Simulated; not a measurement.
Ideal-gas functions of `[GaH2][N]1BC1` at 800 K and 1 bar, from a frequency run at PBE0-D4/def2-TZVP.

Molar mass 111.59 g/mol, point group Cs (symmetry number 1), electronic degeneracy 1, moments of inertia 26.321, 197.193, 220.184 u Å². Harmonic wavenumbers (cm⁻¹, unscaled): 111, 167, 191, 426, 521, 611, 709, 726, 821, 924, 934, 983, 1101, 1140, 1447, 1519, 2003, 2009, 2735, 3081, 3149.

Use S(trans) = R[1.5 ln M + 2.5 ln T − 1.1517]; rotational temperatures θ = 24.2544 K / I; S(rot) = R[ln(√π/σ · √(T³/θAθBθC)) + 1.5]; for each mode x = 1.438777 ν̃/T, S = R[x/(eˣ − 1) − ln(1 − e⁻ˣ)] and H = RT x/(eˣ − 1); 1 cm⁻¹ = 0.0119627 kJ/mol; R = 8.31446 J/(mol·K).

**Question.** By hand: the entropy, in J/(mol·K).

**Answer.** Translation 188.2. Rotation: θ = 0.9215, 0.123, 0.1102 K, giving 118.8. Vibration, mode by mode: 21.73, 18.35, 17.24, 10.73, 9.15, 7.94, 6.84, 6.66, 5.79, 4.99, 4.92, 4.58, 3.87, 3.66, 2.37, 2.14, 1.07, 1.06, 0.36, 0.21, 0.19, in all 133.9. Electronic 0.0. Sum 440.9 J/(mol·K).

**Question.** By hand: H − E and G − E in kJ/mol, counted from the electronic energy.

**Answer.** Zero-point energy ½ × 25308 × 0.0119627 = 151.4; thermal vibration 55.0; translation, rotation and pV give 4 RT = 26.6. H − E = 233.0 kJ/mol, and G − E = 233.0 − 800 × 440.9/1000 = -119.7 kJ/mol.

Vibration gives 30 % of the entropy, 21.7 J/(mol·K) of it from the mode under 150 cm⁻¹: soft modes count most, and the harmonic formula is weakest for them.

Wall times of runs on this molecule (9 atoms): PBE0-D4/def2-TZVP relaxation, 68 s; PBE0-D4/def2-TZVP vibrational analysis, 3.1 min. They ran on 2 threads of Arm Neoverse V1. The hosts were shared with other jobs. The program was a development build.
